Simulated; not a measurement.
Values are calculated unless marked as measured or tabulated.
Cl4+, 13 electrons, occupied as [Ne] 3s2 4p1 (not the ground configuration). Level of theory: non-relativistic Kohn-Sham, HCTH/407, spin-polarised, spherical densities, point nucleus; open shells are filled with parallel spins first (a radial shooting solver on a logarithmic mesh with Libxc functionals).

Unscreened Slater integrals over Kohn-Sham orbitals (eV). They are taken over the spin-up orbitals.

| integral | value |
|---|---|
| F0(4p,4p) | 7.7878 |
| F2(4p,4p) | 4.2206 |
| F0(4p,3s) | 9.7884 |
| G1(4p,3s) | 0.93134 |
| F0(4p,2p) | 11.022 |
| F2(4p,2p) | 1.1301 |
| G0(4p,2p) | 0.43267 |
| G2(4p,2p) | 0.46476 |
| F0(4p,2s) | 10.930 |
| G1(4p,2s) | 0.34365 |
| F0(3s,3s) | 18.616 |
| F0(3s,2p) | 24.506 |
| G1(3s,2p) | 2.1110 |
| F0(3s,2s) | 24.215 |
| G0(3s,2s) | 1.6815 |
| F0(2p,2p) | 61.848 |
| F2(2p,2p) | 28.789 |
| F0(2p,2s) | 58.096 |
| G1(2p,2s) | 34.266 |
| F0(2s,2s) | 55.618 |

Derived for the open shells (J is the average intra-shell exchange parameter used in DFT+U). 4p: J = F2/5 = 0.8441 eV.

Timing: the run behind this took 0.31 s of wall time on one thread (processor not recorded).
